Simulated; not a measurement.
Reactions of `C[SiH](N)BCl`.

Program: an electronic-structure code. Geometries: PBE0-D4/def2-TZVP. ΔE: electronic, gas phase. CCSD(T)/CBS is the MP2 limit (def2-TZVPP, def2-QZVPP) plus CCSD(T) − MP2 in def2-TZVPP, frozen cores. This one scheme is used for every species. One conformer a species, not always the lowest. Close contacts that the SMILES don't draw, and that count in the energies: Cl···Al 2.55 Å in `[CH3][Al]([CH3])[O]BCl`.

(1) Order these by ΔE at CCSD(T)/CBS, lowest first. (Best estimate.)
A. `C[SiH](N)BCl` + HCl → `C[SiH](N)Cl` + `BCl`
B. `C[SiH](N)BCl` + CH₃NH₂ → `CN[SiH](C)N` + `BCl`
C. `C[SiH](N)BCl` → `BCl` + `C[Si]N`
D. `C[SiH](N)BCl` → `NBCl` + `C[SiH]`
E. `C[SiH](N)BCl` + `[CH3][Al]([CH3])[OH]` → `[CH3][Al]([CH3])[O]BCl` + `C[SiH2]N`
F. `C[SiH](N)BCl` + silanol → `C[SiH](N)O[SiH3]` + `BCl`
G. `C[SiH](N)BCl` + H₂ → `C[SiH2]BCl` + NH₃
H. `C[SiH](N)BCl` + ethanol → `CCOBCl` + `C[SiH2]N`

Largest T1 diagnostic: 0.013, for `C[Si]N`.

Results:

(1) E (-186.0 kJ/mol), H (-169.5 kJ/mol), F (-155.6 kJ/mol), A (-141.0 kJ/mol), B (-89.0 kJ/mol), G (+24.2 kJ/mol), D (+123.0 kJ/mol), C (+136.2 kJ/mol).

Wall times of runs on species here: PBE0-D4/def2-TZVP vibrational analysis (16 runs), 0.15 s to 4.7 min each. They ran on 2 to 4 threads of AMD EPYC 7R13 or Intel Xeon Platinum 8581C (where recorded), plus one NVIDIA H100 GPU for one of the runs. Some shared hosts and GPUs; development build.
